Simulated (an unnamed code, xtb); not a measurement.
**Two conformers of C2H9GeO+**

Structure a is `C[CH2][GeH2][OH2+]`, a singlet and structure b is `C[CH2][GeH2][OH2+]`, a singlet. Both are isolated ions in the gas phase, relaxed with B3LYP/6-31G*.

a (Å):

```xyz
13

C     0.8271    1.0145   -2.0410
C    -0.6554    1.1595   -1.6365
Ge   -1.4903   -0.5938   -1.4600
O    -3.3944   -0.1358   -0.8161
H     0.9467    0.5194   -3.0102
H     1.4079    0.4642   -1.2937
H     1.2692    2.0122   -2.1278
H    -1.2167    1.7266   -2.3862
H    -0.7599    1.6676   -0.6728
H    -1.1520   -1.4727   -0.2439
H    -1.8580   -1.3932   -2.7235
H    -4.0807    0.1036   -1.4683
H    -3.8013   -0.7112   -0.1400
```

b (Å):

```yaml
atoms:
  - { symbol: C, position_ang: [0.1197, 2.1823, 2.3364] }
  - { symbol: C, position_ang: [0.6696, 1.0341, 1.4773] }
  - { symbol: Ge, position_ang: [-0.4692, 0.5378, -0.0248] }
  - { symbol: O, position_ang: [-2.1650, -0.1417, 0.9325] }
  - { symbol: H, position_ang: [-0.8288, 1.9178, 2.8138] }
  - { symbol: H, position_ang: [0.8353, 2.4145, 3.1315] }
  - { symbol: H, position_ang: [-0.0302, 3.0950, 1.7512] }
  - { symbol: H, position_ang: [1.6303, 1.3007, 1.0151] }
  - { symbol: H, position_ang: [0.8512, 0.1250, 2.0619] }
  - { symbol: H, position_ang: [-1.2083, 1.6354, -0.8089] }
  - { symbol: H, position_ang: [-0.1553, -0.7261, -0.8463] }
  - { symbol: H, position_ang: [-2.2084, -1.0713, 1.2285] }
  - { symbol: H, position_ang: [-3.0314, 0.0983, 0.5512] }
```

Problem. Estimate which is lower in electronic energy at CCSD(T)/def2-SVP + ΔMP2/def2-TZVPP, and by roughly how much.

Solution. Too close to call at this level: CCSD(T)/def2-SVP + ΔMP2/def2-TZVPP gives E(b) − E(a) = −0.36 kcal/mol.

How the difference moves with the method:

```csv
level,geometry,E(b) − E(a) (kcal/mol),departure from the last row (kcal/mol),"job, with rough time for the two"
B3LYP/6-31G*,B3LYP/6-31G*,−0.18,+0.18,"optimisation, 54 s"
HF/def2-SVP,B3LYP/6-31G*,−0.45,−0.09,part of the CCSD(T) run
MP2/def2-SVP,B3LYP/6-31G*,−0.61,−0.25,part of the CCSD(T) run
CCSD(T)/def2-SVP,B3LYP/6-31G*,−0.62,−0.26,single point
CCSD(T)/def2-SVP + ΔMP2/def2-TZVPP,B3LYP/6-31G*,−0.36,,"single point, 27 s"
```

The largest departure from CCSD(T)/def2-SVP + ΔMP2/def2-TZVPP is that of CCSD(T)/def2-SVP, 0.26 kcal/mol. Levels run at GFN2-xTB geometries aren't shown. The last row adds to CCSD(T) the change of the MP2 difference between the two basis sets, here +0.26 kcal/mol.

With harmonic frequencies from B3LYP/6-31G* (ideal gas, rigid rotor, one conformer each, 1000 K, 1 atm): on the last row, ΔE + ΔZPE = −0.35 kcal/mol. A mode under 50 cm⁻¹ makes harmonic enthalpies and free energies unreliable, so none is given.

The correlated steps freeze 12 core orbitals; the filled d shell of Ge is correlated, in a basis made for valence electrons. Run with the unnamed code; the last row on 2 threads of Intel(R) Xeon(R) 6975P-C (Granite Rapids) on a shared host.

Run times: 15 timed runs behind this (inputs of 13 atoms), on 2 threads of Intel Xeon 6975P-C (Granite Rapids). The machines were shared, and the unnamed code was a development build.
